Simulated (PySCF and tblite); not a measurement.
The numbers below are computed, except where a source is named.
C₅H₇F₃O₂, numbered as in [F:1][C:2]([F:3])([F:4])[CH:5]1[CH2:6][O:7][CH2:8][O:9][CH2:10]1.

Search: ETKDG and KDG, MMFF94s, GFN2-xTB, 90 starts; geometries at PBE0-D3(BJ)/def2-SVP. Weights use PBE0-D3(BJ)/def2-SVPD energies plus GFN2-xTB zero-point and thermal terms (modes under about 100 cm⁻¹ blended into free rotors). Symmetry numbers and mirror images are counted. Conformers within 4 kcal/mol (GFN2-xTB free energy) were kept, 5 at most. GIAO shieldings: PBE0/pcSseg-1. Shifts are against TMS (¹H), TMS (¹³C), CFCl3 (¹⁹F) at the same level. Programs: PySCF with density fitting and tblite.

The 6-ring runs over atoms 5–6–7–8–9–10. Of a mirror pair one member is shown.

```tsv
conformer	shape	symmetry	E(GFN2) kcal/mol	E(DFT) kcal/mol
1	6-ring chair (all substituents equatorial)	Cs	0.00	0.00
2	6-ring chair (C2 axial)	Cs	2.02	1.37
3	6-ring twist-boat (ring torsions -69, 34, 35, -67, 28, 34°)	C1 (pair)	4.19	4.42
```

(1) How much do the weights at 298.15 K and the averaged shift of H5 depend on how the conformers are weighted?

Results:

(1) 
| weighting | 1 (%) | 2 (%) | 3 (%) | δ (ppm) | rms dipole (D) |
| --- | --- | --- | --- | --- | --- |
| DFT energy with thermal terms, symmetry and mirror images (full scheme) | 92 | 8 | 0 | 2.21 | 1.38 |
| DFT energy with symmetry and mirror images | 91 | 9 | 0 | 2.20 | 1.43 |
| bare DFT energy | 91 | 9 | 0 | 2.20 | 1.43 |
| GFN2-xTB energy with symmetry and mirror images | 97 | 3 | 0 | 2.27 | 1.20 |
| GFN2-xTB free energy | 97 | 3 | 0 | 2.28 | 1.17 |
| leading conformer alone | 100 | 0 | 0 | 2.31 | 1.04 |
| equal weights | 33 | 33 | 33 | 1.90 | 2.31 |
| full scheme, search stopped after three starts | 0 | 98 | 2 | 1.12 | 3.42 |

The largest departure from the full scheme, 1.10 ppm, comes with: full scheme, search stopped after three starts.

The run behind this (17 atoms in its input) took 5.9 min (wall time) on one thread of Arm Neoverse V2. The host was shared with other jobs.
